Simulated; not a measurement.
Q: The mean radii <r> (bohr) of the occupied orbitals of an atom or ion are listed with their occupations. Calculated with a radial shooting solver on a logarithmic mesh with Libxc functionals: scalar-relativistic Kohn-Sham, LDA (Slater exchange, Perdew-Wang correlation), spin-polarised, spherical densities, finite nucleus; Fermi nuclear charge, rms radius of each element as measured or else 0.836 A^(1/3) + 0.57 fm.

orbital  occ.      <r>
1s up       1  0.01530
1s down     1  0.01530
2s up       1  0.06435
2s down     1  0.06435
2p up       3  0.05884
2p down     3  0.05884
3s up       1   0.1661
3s down     1   0.1661
3p up       3   0.1686
3p down     3   0.1686
3d up       5   0.1529
3d down     5   0.1529
4s up       1   0.3636
4s down     1   0.3636
4p up       3   0.3887
4p down     3   0.3887
4d up       5   0.4066
4d down     5   0.4066
4f up       7   0.4177
4f down     7   0.4177
5s up       1   0.7880
5s down     1   0.7878
5p up       3   0.8943
5p down     3   0.8935
5d up       5    1.118
5d down     5    1.112
6s up       1    1.861
6s down     1    1.848
6p up       2    2.294
7s up       1    4.137

Name the element and its charge. Open shells, if any, are filled with parallel spins first.

A: Z = 85, astatine, charge +2: At2+ in [Hg] 6p2 7s1. The 1s radius gives Z: for a bare nucleus <r> = (2 gamma + 1)/(2Z) with gamma = sqrt(1 - (Z/c)^2), 0.01511 bohr for Z = 85, and screening makes it slightly larger (0.01530 here). The occupations add up to 83, and the charge is Z minus that.

The calculation behind this took 0.4 s (wall time) on one thread (processor not recorded).
